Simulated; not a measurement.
Dispersion coefficients C6 (hartree bohr^6) between ground-configuration atoms and ions, from the Casimir-Polder integral (3/pi) of alpha_A(iw) alpha_B(iw). Calculated with a radial shooting solver on a logarithmic mesh with Libxc functionals: non-relativistic Kohn-Sham, exchange-only LDA, spin-polarised, spherical densities, point nucleus. Response by self-consistent Sternheimer equations with the Hartree and adiabatic exchange-only LDA kernel. For heavy and open-shell atoms this level of theory can miss by tens of per cent.

\begin{tabular}{lrrrrrrrr}
C6 & Hg & Tl+ & Pb2+ & Bi3+ & At5+ & Rn6+ & Fr7+ & Ra8+ \\ \hline
Hg & 616.6 &  &  &  &  &  &  &  \\
Tl+ & 382.4 & 245.2 &  &  &  &  &  &  \\
Pb2+ & 274.7 & 179.5 & 133.0 &  &  &  &  &  \\
Bi3+ & 211.3 & 140.0 & 104.5 & 82.70 &  &  &  &  \\
At5+ & 139.7 & 94.30 & 71.27 & 56.86 & 39.59 &  &  &  \\
Rn6+ & 117.7 & 79.96 & 60.70 & 48.59 & 33.99 & 29.24 &  &  \\
Fr7+ & 100.7 & 68.81 & 52.44 & 42.10 & 29.57 & 25.48 & 22.24 &  \\
Ra8+ & 87.24 & 59.94 & 45.83 & 36.89 & 26.01 & 22.44 & 19.61 & 17.31 \\
\end{tabular}

Static polarisabilities (bohr^3): Hg ([Hg]) 60.26, Tl+ ([Hg]) 30.46, Pb2+ ([Hg]) 19.66, Bi3+ ([Hg]) 14.08, At5+ ([Hg]) 8.472, Rn6+ ([Hg]) 6.893, Fr7+ ([Hg]) 5.729, Ra8+ ([Hg]) 4.842. The combination rule 2 Ca Cb / ((alpha_b/alpha_a) Ca + (alpha_a/alpha_b) Cb) gives 77.63 for Tl+-Rn6+, against 79.96 from the integral.

Timing: 8 timed runs behind this took 3 to 8.4 s of wall time each (median 3.1 s), on one thread (processor not recorded).
